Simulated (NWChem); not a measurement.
System: C4H5NO; SMILES Nc1ccoc1

Output (shortened):

```
             Northwest Computational Chemistry Package (NWChem) 7.3.0
             --------------------------------------------------------

                             Geometry "geometry" -> ""
                             -------------------------

 Output coordinates in angstroms (scale by  1.889725989 to convert to a.u.)

  No.       Tag          Charge          X              Y              Z
 ---- ---------------- ---------- -------------- -------------- --------------
    1 N                    7.0000    -0.01974300     2.09598200     0.07510200
    2 C                    6.0000    -0.01777100     0.70901700     0.00450500
    3 C                    6.0000     1.14818900    -0.12887300     0.01348200
    4 C                    6.0000     0.68828100    -1.41197400     0.00724500
    5 O                    8.0000    -0.64989200    -1.43960800    -0.00160000
    6 C                    6.0000    -1.08434600    -0.15172600    -0.00894900
    7 H                    1.0000     0.75664900     2.52872800    -0.41163800
    8 H                    1.0000    -0.89373500     2.52413300    -0.20671200
    9 H                    1.0000     2.18766400     0.19234200     0.03623000
   10 H                    1.0000     1.19340000    -2.37506000     0.00898800
   11 H                    1.0000    -2.16013200    -0.00138400    -0.00618500

 Effective nuclear repulsion energy (a.u.)     223.5403341115

                              NWChem Property Module
                              ----------------------

                                 NWChem DFT Module
                                 -----------------

 Summary of "ao basis" -> "ao basis" (spherical)
 ------------------------------------------------------------------------------
       Tag                 Description            Shells   Functions and Types
 ---------------- ------------------------------  ------  ---------------------
 N                         def2-svpd                 8       20   4s2p2d
 C                         def2-svpd                 8       20   4s2p2d
 O                         def2-svpd                 9       23   4s3p2d
 H                         def2-svpd                 4        8   2s2p

            General Information
            -------------------
          SCF calculation type: DFT
          Wavefunction type:  closed shell.
          No. of atoms     :    11
          No. of electrons :    44
           Alpha electrons :    22
            Beta electrons :    22
          Charge           :     0
          Spin multiplicity:     1
          Use of symmetry is: off; symmetry adaption is: off
          Maximum number of iterations: 150
          AO basis - number of functions:   163
                     number of shells:    69
          Convergence on energy requested:  1.00D-06
          Convergence on density requested:  1.00D-05
          Convergence on gradient requested:  5.00D-04

              XC Information
              --------------
                         B3LYP Method XC Potential
                     Hartree-Fock (Exact) Exchange  0.200
                        Slater Exchange Functional  0.800 local
                    Becke 1988 Exchange Functional  0.720 non-local
              Lee-Yang-Parr Correlation Functional  0.810
                  VWN I RPA Correlation Functional  0.190 local

             Grid Information
             ----------------
          Grid used for XC integration:  medium
          Radial quadrature: Mura-Knowles
          Angular quadrature: Lebedev.
          Tag              B.-S. Rad. Rad. Pts. Rad. Cut. Ang. Pts.
          ---              ---------- --------- --------- ---------
          N                   0.65       49          12.0       434
          C                   0.70       49          11.0       434
          O                   0.60       49          11.0       434
          H                   0.35       45          13.0       434
          Grid pruning is: on
          Number of quadrature shells:   519
          Spatial weights used:  Erf1

      Superposition of Atomic Density Guess
      -------------------------------------

 Sum of atomic energies:        -281.93542965

      Non-variational initial energy
      ------------------------------

 Total energy =    -285.983472
 1-e energy   =    -824.129283
 2-e energy   =     314.605477
 HOMO         =      -0.207599
 LUMO         =       0.028707

   convergence    iter        energy       DeltaE   RMS-Dens  Diis-err
 ---------------- ----- ----------------- --------- --------- ---------
 d= 0,ls=0.0,diis     1   -285.1158431055 -5.09D+02  1.74D-02  6.14D-01
 d= 0,ls=0.0,diis     2   -285.1634698023 -4.76D-02  5.84D-03  2.23D-01
 d= 0,ls=0.0,diis     3   -285.1762088341 -1.27D-02  2.69D-03  1.05D-01
 d= 0,ls=0.0,diis     4   -285.1873391750 -1.11D-02  4.94D-04  1.68D-03
 d= 0,ls=0.0,diis     5   -285.1874927497 -1.54D-04  1.76D-04  4.44D-04
  Resetting Diis
 d= 0,ls=0.0,diis     6   -285.1875460573 -5.33D-05  4.39D-05  2.58D-05
 d= 0,ls=0.0,diis     7   -285.1875484906 -2.43D-06  4.48D-05  4.96D-06
 d= 0,ls=0.0,diis     8   -285.1875469113  1.58D-06  2.76D-05  1.97D-05
 d= 0,ls=0.0,diis     9   -285.1875490147 -2.10D-06  3.48D-06  1.50D-07
 d= 0,ls=0.0,diis    10   -285.1875490318 -1.71D-08  8.53D-07  6.90D-09

         Total DFT energy =     -285.187549031808
      One electron energy =     -828.599762347696
           Coulomb energy =      358.897714884289
    Exchange-Corr. energy =      -39.025835679868
 Nuclear repulsion energy =      223.540334111467

 Numeric. integr. density =       43.999998819488

                       DFT Final Molecular Orbital Analysis
                       ------------------------------------

 Vector   20  Occ=2.000000D+00  E=-3.475591D-01
              MO Center= -7.2D-02,  1.0D+00,  7.7D-02, r^2= 2.8D+00
   Bfn.  Coefficient  Atom+Function         Bfn.  Coefficient  Atom+Function
  ----- ------------  ---------------      ----- ------------  ---------------
     4      0.500987   1 N  s                 7     -0.371819   1 N  pz
    27      0.300241   2 C  pz               87     -0.246971   5 O  pz
    10      0.235744   1 N  pz              133     -0.218171   8 H  s
    90     -0.167076   5 O  pz              125     -0.133623   7 H  s
    30      0.117713   2 C  pz                6     -0.116609   1 N  py

 Vector   21  Occ=2.000000D+00  E=-2.538684D-01
              MO Center=  5.8D-01, -2.6D-01,  3.5D-02, r^2= 2.8D+00
   Bfn.  Coefficient  Atom+Function         Bfn.  Coefficient  Atom+Function
  ----- ------------  ---------------      ----- ------------  ---------------
    47      0.410867   3 C  pz                4     -0.352582   1 N  s
    67      0.296786   4 C  pz               87     -0.257059   5 O  pz
    50      0.241307   3 C  pz                7      0.219894   1 N  pz
    90     -0.183544   5 O  pz              125      0.166110   7 H  s
    70      0.150149   4 C  pz               10     -0.147225   1 N  pz

 Vector   22  Occ=2.000000D+00  E=-2.080492D-01
              MO Center= -3.7D-01,  3.7D-01,  4.7D-02, r^2= 3.1D+00
   Bfn.  Coefficient  Atom+Function         Bfn.  Coefficient  Atom+Function
  ----- ------------  ---------------      ----- ------------  ---------------
     4      0.503880   1 N  s               110     -0.407322   6 C  pz
     7     -0.313044   1 N  pz               27     -0.259154   2 C  pz
    67      0.251861   4 C  pz              113     -0.231837   6 C  pz
    10      0.214161   1 N  pz              133     -0.211929   8 H  s
    30     -0.185866   2 C  pz              125     -0.161444   7 H  s

 Vector   23  Occ=0.000000D+00  E= 5.757533D-03
              MO Center=  9.5D-02, -6.4D-01, -4.3D-02, r^2= 3.7D+00
   Bfn.  Coefficient  Atom+Function         Bfn.  Coefficient  Atom+Function
  ----- ------------  ---------------      ----- ------------  ---------------
    67      0.393957   4 C  pz               87     -0.318153   5 O  pz
    70      0.298506   4 C  pz              110      0.292926   6 C  pz
   107     -0.260110   6 C  s               133      0.257592   8 H  s
    90     -0.248861   5 O  pz               47     -0.246422   3 C  pz
    50     -0.229879   3 C  pz              106     -0.207785   6 C  s

 Vector   24  Occ=0.000000D+00  E= 1.467311D-02
              MO Center= -6.2D-02,  2.1D+00, -4.4D-01, r^2= 7.2D+00
   Bfn.  Coefficient  Atom+Function         Bfn.  Coefficient  Atom+Function
  ----- ------------  ---------------      ----- ------------  ---------------
     4      3.182896   1 N  s               107      2.480806   6 C  s
   141     -1.947978   9 H  s                44      1.676126   3 C  s
   125     -1.632156   7 H  s                84     -1.598166   5 O  s
   157     -1.464096  11 H  s               133     -1.258618   8 H  s
    23     -1.003910   2 C  s                60      0.604155   3 C  d  2

 Vector   25  Occ=0.000000D+00  E= 3.710960D-02
              MO Center=  6.8D-01, -1.5D+00, -1.6D-02, r^2= 1.1D+01
   Bfn.  Coefficient  Atom+Function         Bfn.  Coefficient  Atom+Function
  ----- ------------  ---------------      ----- ------------  ---------------
    64      4.671259   4 C  s                84     -3.692098   5 O  s
   149     -2.633186  10 H  s               107      2.369789   6 C  s
   141     -2.090343   9 H  s                43      1.575701   3 C  s
    24     -1.392405   2 C  s                23      1.188956   2 C  s
    44      1.191386   3 C  s               106     -1.091308   6 C  s

     Multipole analysis of the density
     ---------------------------------

     L   x y z        total         alpha         beta         nuclear
     -   - - -        -----         -----         ----         -------
     0   0 0 0     -0.000000    -22.000000    -22.000000     44.000000

     1   1 0 0      0.176390     -0.056017     -0.056017      0.288423
     1   0 1 0      0.545645      0.157140      0.157140      0.231365
     1   0 0 1     -0.403903     -0.231521     -0.231521      0.059139

     2   2 0 0    -23.051068    -71.230654    -71.230654    119.410240
     2   1 1 0     -1.831269      1.522356      1.522356     -4.875982
     2   1 0 1     -0.179718     -0.366808     -0.366808      0.553897
     2   0 2 0    -23.578666   -156.402085   -156.402085    289.225504
     2   0 1 1     -2.347261     -0.278656     -0.278656     -1.789949
     2   0 0 2    -28.779658    -14.845350    -14.845350      0.911042

 *** CALLING NEW AORESP DRIVER FOR CLOSED AND OPEN SHELLS ***
 Entering AOResponse driver routine

--------------------------------------------------------------------------------

          -----------------------------------------------
          Solving response equations for perturbing field
          -----------------------------------------------

 number of frequencies:     1
 frequency in a.u.:  0.0000000E+00
 Perturbing field: electric
 Using El. Dipole Length Gauge

 Setting up CPKS with frequency omega =      0.00000000 a.u.

 STATIC response

                                NWChem CPHF Module
                                ------------------

  scftype          =     RHF
  nclosed          =       22
  nopen            =        0
  variables        =     3102
  # of vectors     =        3
  tolerance        = 0.10D-03
  level shift      = 0.00D+00
  max iterations   =       50
  max subspace     =       30

 SCF residual:    3.0526399936619750E-005

Iterative solution of linear equations
  No. of variables     3102
  No. of equations        3
  Maximum subspace       30
        Iterations       50
       Convergence  1.0D-04

   iter   nsub   residual    time
   ----  ------  --------  ---------
     1      3    6.69D+00      58.4
     2      6    3.49D+00      67.5
     3      9    2.71D-01      77.1
     4     12    1.49D-01      87.6
     5     15    1.82D-02      97.8
     6     18    4.19D-03     107.9
     7     21    6.48D-04     117.9
     8     24    9.46D-05     127.9

 Electric Dipole Response Matrix (nonzero elements):

              1        2        3
    1   62.7809  -1.4075   0.1764
    2   -1.4075  70.8137  -0.2860
    3    0.1765  -0.2859  38.5849

 ------------------------------------------
 average:        57.39316 + I       0.00000

 DFT Linear Response polarizability / au
 Frequency  =       0.0000000 / au
              X              Y              Z
 -----------------------------------------------
 X      62.7809264     -1.4074960      0.1764479
 Y      -1.4074941     70.8136938     -0.2859866
 Z       0.1764566     -0.2859379     38.5848666
 -----------------------------------------------
 Eigenvalues =      62.5421077     71.0561637     38.5812155
 Isotropic   =      57.3931623
 Anisotropic =      29.1653542
 -----------------------------------------------

 Magnetic Dipole Response Matrix (nonzero elements):

 Exiting AOResponse driver routine
```

Level: B3LYP/def2-SVPD. Geometry: optimised at PBE0/def2-SVP.

Task: Reconstruct the input file.

Result: Several could match; the one computed here: the input that was run:
```
start job
memory heap 200 mb stack 900 mb global 1100 mb
geometry units angstroms noautosym nocenter noautoz
  N     -0.019743     2.095982     0.075102
  C     -0.017771     0.709017     0.004505
  C      1.148189    -0.128873     0.013482
  C      0.688281    -1.411974     0.007245
  O     -0.649892    -1.439608    -0.001600
  C     -1.084346    -0.151726    -0.008949
  H      0.756649     2.528728    -0.411638
  H     -0.893735     2.524133    -0.206712
  H      2.187664     0.192342     0.036230
  H      1.193400    -2.375060     0.008988
  H     -2.160132    -0.001384    -0.006185
end
basis spherical
  * library def2-svpd
end
dft
  xc b3lyp
  iterations 150
end
property
  response 1 0.0
end
task dft property
```
